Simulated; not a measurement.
Question: Neutral radium, [Rn] 7s2. All-electron calculation, non-relativistic Kohn-Sham, exchange-only PBE, spin-polarised, spherical densities, point nucleus. Program: a radial shooting solver on a logarithmic mesh with Libxc functionals. Every spin shell is full or empty, so the densities are truly spherical. Functionals are evaluated on that one density, not self-consistently. Rank these exchange functionals by their error against the exact value of the orbitals, and give that value: LDA, PBE, PBEsol, RPBE, PW91, WC, AM05, SOGGA, B86b, EV93, TPSS, revTPSS, SCAN, MS2.

Answer: Exact: -401.248 hartree. From best to worst, with 100 (|E| - |E exact|)/|E exact| (equal figures are ties): SCAN 0.00, PW91 +0.01, B86b -0.04, RPBE -0.27, PBE -0.38, TPSS -0.49, EV93 -0.58, WC -0.63, MS2 -0.71, revTPSS -0.93, PBEsol -1.77, SOGGA -1.78, AM05 -3.51, LDA -3.69.

Time and hardware: the run behind this took 0.27 s (wall time) on one thread (processor not recorded).
